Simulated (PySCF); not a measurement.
isocyanic acid (CHNO), singlet, geometry from GFN2-xTB.

The PySCF input:
```python
from pyscf import gto, scf, dft

mol = gto.Mole()
mol.atom = '''
    N    -1.09019945    0.19550444    0.26322046
    C     0.04813358   -0.04939770    0.01378604
    O     1.14545157   -0.10550804   -0.33882666
    H    -1.82101787   -0.22808056    0.78535375
'''
mol.basis = '6-31g*'
mol.verbose = 4
mol.symmetry = True
mol.build()

mf = dft.RKS(mol)
mf.xc = 'tpss'
mf.kernel()
mf.analyze()
```

Question: What does this run give for the total energy, dipole moment, number of basis functions, HOMO energy, nuclear repulsion energy, HOMO-LUMO gap?

Answer: 
total energy: -168.6957 Eh
dipole moment: 2.38 D
number of basis functions: 44
HOMO energy: -7.03 eV
nuclear repulsion energy: 59.9963 Eh
HOMO-LUMO gap: 7.03 eV
